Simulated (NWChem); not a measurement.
System: hexafluoroisopropanol (C$_{3}$H$_{2}$F$_{6}$O); SMILES OC(C(F)(F)F)C(F)(F)F

The following NWChem deck was run.

```
start job
memory heap 200 mb stack 900 mb global 1100 mb
geometry units angstroms noautosym nocenter noautoz
  O      1.874601    -0.075969    -0.047018
  C      0.556097    -0.014471    -0.507177
  C     -0.146766    -1.300456    -0.038840
  F      0.412315    -2.367890    -0.641642
  F     -0.053961    -1.470983     1.288924
  F     -1.455327    -1.265583    -0.375836
  C     -0.137730     1.274888    -0.020816
  F     -1.310636     1.479073    -0.645313
  F      0.682324     2.323354    -0.322243
  F     -0.346473     1.291613     1.304412
  H      2.312637     0.753962    -0.313629
  H      0.465774    -0.005260    -1.621395
end
basis spherical
  O library def2-svp
  C library def2-svp
  F library def2-svp
  H library def2-svp
end
dft
  xc b3lyp
  iterations 150
end
cosmo
  do_cosmo_smd true
  solvent ethanol
end
task dft energy
```

Geometry: optimised at PBE-D3(BJ)/def2-SVP. No frequency run checked for a minimum. Solvent: ethanol.

Level: B3LYP/def2-SVP with SMD (1 M gas to 1 M solution), gas-phase geometry.

Problem. What results follow from this input? (B3LYP/def2-SVP, SMD on the gas-phase geometry.) Quantities: solvation free energy (kcal/mol); cavity-dispersion-structure term (kcal/mol); dipole in solution (D).

Solution. solvation free energy (kcal/mol): -6.0
cavity-dispersion-structure term (kcal/mol): 1.8
dipole in solution (D): 3.03
